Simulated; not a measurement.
Results of a calculation; reference values are marked as such.
Li, configuration [He] 2s1. Level of theory: non-relativistic Kohn-Sham, exchange-only LDA, spin-polarised, spherical densities, point nucleus; open shells are filled with parallel spins first (a radial shooting solver on a logarithmic mesh with Libxc functionals).

Unscreened Slater integrals over Kohn-Sham orbitals (cm^-1). They are taken over the spin-up orbitals.

integral,value
"F0(2s,2s)",50615
"F0(2s,1s)",70974
"G0(2s,1s)",3952.1
"F0(1s,1s)",352270

Run time: the run behind this took 0.11 s of wall time on one thread (processor not recorded).
